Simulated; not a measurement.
One elementary step

Start structure (C2H4BrCl, closed shell), relaxed at PBE0-D4/def2-TZVP:

Br1  (-1.996, -0.094, -1.002)
C2  (-0.366, -0.651, -0.113)
H3  (-0.679, -1.235, 0.752)
H4  (0.167, -1.289, -0.814)
C5  (0.478, 0.509, 0.335)
Cl6  (1.183, 1.409, -1.023)
H7  (1.311, 0.135, 0.933)
H8  (-0.099, 1.216, 0.931)
(Å)

The step: C₂H₄BrCl (ClCCBr) → C₂H₃Cl (C=CCl) + HBr; bonds formed: Br1–H8; bonds broken: Br1–C2, C5–H8. Computed with an electronic-structure code (basis: def2-TZVPP and def2-QZVPP); correlated methods freeze the cores. Filled d shells of the heavier atoms are correlated. The def2 sets are not built for correlating such inner shells, so the correlated values are less sure here. Extrapolation: Hartree–Fock as exp(−7.88 √X), correlation as X^−2.97. Energies below are by CCSD(T) at an estimated basis limit (MP2 extrapolated from triple and quadruple zeta, plus CCSD(T) − MP2 in triple zeta).

**Question.** What are the electronic barrier and the energy of the step, from the start structure to the end structure? (Judge from chemistry; the value comes from the calculation.)

**Answer.** The calculation gives: Barrier 64.37 kcal/mol; step energy 18.69 kcal/mol (uphill); reverse barrier, their difference, 45.68 kcal/mol. Barrier and step energy count from the start structure, the reverse barrier from the end structure.

The saddle point: One imaginary mode of 1592i cm⁻¹.
| pair | start (Å) | saddle (Å) | end (Å) |
| --- | --- | --- | --- |
| Br1–H8 | 3.01 | 1.92 | 1.43 |
| Br1–C2 | 1.94 | 2.66 | 3.77 |
| C5–H8 | 1.09 | 1.29 | 2.51 |

Zero-point energy (harmonic, PBE0-D4): ZPE is 36.18 kcal/mol at the start and 30.83 kcal/mol at the saddle, so the barrier goes from 64.37 to 59.03 kcal/mol.

First-order rate constant out of the start structure at 498 K by transition-state theory, with harmonic vibrational free energies alone and no tunnelling: ΔA‡ = 58.44 kcal/mol, so k = (kB T/h) exp(−ΔA‡/kB T) ≈ 10^-13 s⁻¹ (an order of magnitude at best: rotation, the number of equivalent paths and anharmonicity are left out).

T1 diagnostic: at most 0.021.

For scale, one of the runs: CCSD(T)/def2-TZVPP, 208 basis functions, launched by `dft run in.yaml --threads 4 --pin off --events-out ev --progress --plain --max-ram 9574MiB`. Time: 94 s of wall clock on 4 CPU threads of a Oxide Virtual Turin-like; the host was shared. Peak host memory: 2.8 GiB.
